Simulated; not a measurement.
Yb+, configuration [Kr] 4d10 4f14 5s1 5p6 6s1 5d1 (not the ground configuration). All-electron calculation, Dirac Kohn-Sham, BLYP, spin-unpolarised, spherical densities, point nucleus; open shells fill j = l - 1/2 first. Program: a radial shooting solver on a logarithmic mesh with Libxc functionals.

Radial electron density D(r) = 4 pi r^2 rho(r):

```
   r/bohr * D(r) (the largest magnitude, 126, reaches the edge; | marks zero)
 0.002931 |            *
  0.00344 |               *
 0.004005 |                  *
   0.0047 |                      *
 0.005471 |                          *
  0.00642 |                              *
 0.007534 |                                  *
 0.008771 |                                     *
  0.01029 |                                        *
  0.01198 |                                         *
  0.01406 |                                          *
  0.01637 |                                         *
  0.01921 |                                       *
  0.02254 |                                      *
  0.02625 |                                     *
   0.0308 |                                      *
  0.03585 |                                         *
  0.04208 |                                              *
  0.04898 |                                                   *
  0.05748 |                                                      *
  0.06746 |                                                     *
  0.07853 |                                                 *
  0.09216 |                                            *
   0.1073 |                                         *
   0.1259 |                                           *
   0.1466 |                                               *
    0.172 |                                                 *
   0.2018 |                                            *
    0.235 |                                   *
   0.2757 |                          *
    0.321 |                       *
   0.3767 |                         *
   0.4386 |                           *
   0.5146 |                          *
   0.6039 |                     *
   0.7031 |               *
   0.8251 |          *
   0.9605 |       *
    1.127 |     *
    1.312 |    *
     1.54 |  *
    1.807 | *
    2.104 |*
    2.469 |*
    2.874 *
    3.373 *
    3.926 *
    4.608 *
    5.407 *
    6.295 *
    7.387 *
      8.6 *
    10.09 *
```

D(r) has 4 maxima, at r = 0.0135, 0.0603, 0.168, 0.456 bohr, and minima at 0.0262, 0.110, 0.324 bohr, inside which lie 2.02, 11.15, 29.78 electrons.

The calculation behind this took 0.17 s on one thread (processor not recorded).
